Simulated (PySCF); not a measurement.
Electron correlation in Sg⁹¹⁺ (seaborgium, charge +91)

[Ne] 3s2 3p3, high-spin 4S determinant. Computed with PySCF 2.14 in an even-tempered Gaussian basis (16 s from 38 bohr⁻², ratio 2.5; 10 p from 49 bohr⁻², ratio 2.5; 4 d from 180 bohr⁻², ratio 2.7; 4 f from 280 bohr⁻², ratio 2.7), with no relativity, point nucleus. Frozen: 1s2; 13 electrons correlated; the 17 highest virtual orbitals of each spin left out.

| level | correlation energy (mhartree) |
| --- | --- |
| CCSD | -554.39 |
| (T) | -0.44 |
| CCSD(T) | -554.83 |

Diagnostics: T1 = 7.6e-05, D1 = 0.0002, largest double amplitude 0.017.

Question: Is a single reference adequate?

Answer: Yes, within this model without spin-orbit coupling: T1 lies below 0.03 and no double amplitude reaches 0.07.

At this charge a non-relativistic calculation is a model, useful for the Z dependence of the correlation energy.

Spin-orbit coupling is strong in this species, so the high-spin LS determinant is a model state.
